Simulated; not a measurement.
Reactions of `O[SiH2]C=C[SiH](O)F`.

Computed with an electronic-structure code on PBE0-D4/def2-TZVP structures; ΔE is electronic, products minus reactants. CCSD(T)/CBS adds triple-zeta CCSD(T) − MP2 to the extrapolated MP2 energy (def2 sets, frozen cores). This one scheme is used for every species. Double bonds are as drawn, so ΔE can hold a change between cis and trans. Elements past krypton have def2 core potentials. For In outer-core shells are correlated without core-valence functions, which leaves a few kJ/mol of doubt a bond. Each species was taken in one conformer, which may not be the lowest.

Question: Order these by ΔE at CCSD(T)/CBS, lowest first. (Estimate.)
A. `O[SiH2]/C=C\[SiH](O)F` + `CBO` → `CBO[SiH](O)F` + `C=C[SiH2]O`
B. `O[SiH2]/C=C\[SiH](O)F` + `O[SiH3]` → `O[SiH2][SiH](O)F` + `C=C[SiH2]O`
C. `O[SiH2]/C=C\[SiH](O)F` + `Cl[SiH](Cl)Cl` → `O[SiH](F)[SiH](Cl)Cl` + `O[SiH2]/C=C/Cl`
D. `O[SiH2]/C=C\[SiH](O)F` + `[Cl][InH2]` → `O[SiH2]/C=C\[SiH2]O` + `[F][InH][Cl]`
E. `O[SiH2]/C=C\[SiH](O)F` + `[SiH3]C1CO1` → `O[Si@@H](F)[C@@H]1CO1` + `O[SiH2]/C=C/[SiH3]`
F. `O[SiH2]/C=C\[SiH](O)F` + H–F → `O[SiH](F)F` + `C=C[SiH2]O`
G. `O[SiH2]/C=C\[SiH](O)F` + `O[SiH](O)CCl` → `O[SiH](O)C[SiH](O)F` + `O[SiH2]/C=C/Cl`
H. `O[SiH2]/C=C\[SiH](O)F` + `CN[SiH2]Cl` → `CN([SiH2]Cl)[SiH](O)F` + `C=C[SiH2]O`

Answer: F (-145.0 kJ/mol), A (-99.0 kJ/mol), H (-59.5 kJ/mol), G (-48.6 kJ/mol), E (+3.4 kJ/mol), B (+33.7 kJ/mol), D (+100.5 kJ/mol), C (+176.3 kJ/mol).

Largest T1 diagnostic: 0.015, for `[F][InH][Cl]`.

Wall-clock times of runs on species here (2 to 14 atoms): PBE0-D4/def2-TZVP relaxation (21 runs), 0.76 s to 2.4 min each on 2 to 4 threads, plus one NVIDIA H100 GPU for 4 of the runs; PBE0-D4/def2-TZVP vibrational analysis (12 runs), 1.2 s to 4 min each on 2 to 4 threads. They ran on various AMD EPYC and Arm Neoverse processors (where recorded). Some hosts and some GPUs were shared, and the program was a development build.
